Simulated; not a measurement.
Cm, 96 electrons, occupied as [Rn] 5f5 6d2 7s2 7p1 (not the ground configuration).

Method: scalar-relativistic Kohn-Sham, SCAN, spin-unpolarised, spherical densities, finite nucleus; meta-GGA in the generalised Kohn-Sham scheme; Fermi nuclear charge, rms radius 5.8153 fm; computed with a radial shooting solver on a logarithmic mesh with Libxc functionals.

Energy parts (hartree):
part                       energy
total                 -31203.1939
kinetic                37342.0274
electron-nucleus      -79519.9326
Hartree                11485.1484
exchange-correlation    -510.4370

Orbitals (lengths in bohr, moments of r in powers of bohr):
| orbital | occ. | eigenvalue (hartree) | <r^2> | <1/r> |
|---|---|---|---|---|
| 1s | 2 | -4735.193 | 0.0002317 | 132.6 |
| 2s | 2 | -902.0621 | 0.003438 | 31.32 |
| 2p | 6 | -738.0845 | 0.003148 | 25.52 |
| 3s | 2 | -232.0178 | 0.02202 | 11.50 |
| 3p | 6 | -186.7898 | 0.02403 | 9.885 |
| 3d | 10 | -149.9045 | 0.02012 | 9.114 |
| 4s | 2 | -61.40374 | 0.1006 | 5.028 |
| 4p | 6 | -46.60396 | 0.1187 | 4.382 |
| 4d | 10 | -32.50614 | 0.1290 | 3.954 |
| 4f | 14 | -17.94651 | 0.1250 | 3.613 |
| 5s | 2 | -14.40196 | 0.4202 | 2.296 |
| 5p | 6 | -9.72970 | 0.5343 | 1.977 |
| 5d | 10 | -4.98527 | 0.7229 | 1.663 |
| 5f | 5 | -0.63919 | 1.539 | 1.158 |
| 6s | 2 | -2.41001 | 1.942 | 1.006 |
| 6p | 6 | -1.24098 | 2.955 | 0.8001 |
| 6d | 2 | -0.21871 | 7.413 | 0.5117 |
| 7s | 2 | -0.26284 | 12.90 | 0.3765 |
| 7p | 1 | -0.07472 | 27.91 | 0.2553 |

The highest occupied level is 7p at -2.033 eV. The density falls to 0.001 e/bohr^3 at r = 5.40 bohr. Summed over all electrons, <r^2> = 113.5 bohr^2, which gives a Langevin (diamagnetic) susceptibility term of -89.9 x 10^-6 cm^3/mol. The electron density at the nucleus is 9.647e+06 e/bohr^3 (large components only).

Cost: the run behind this took 0.22 s of wall time on one thread (processor not recorded).
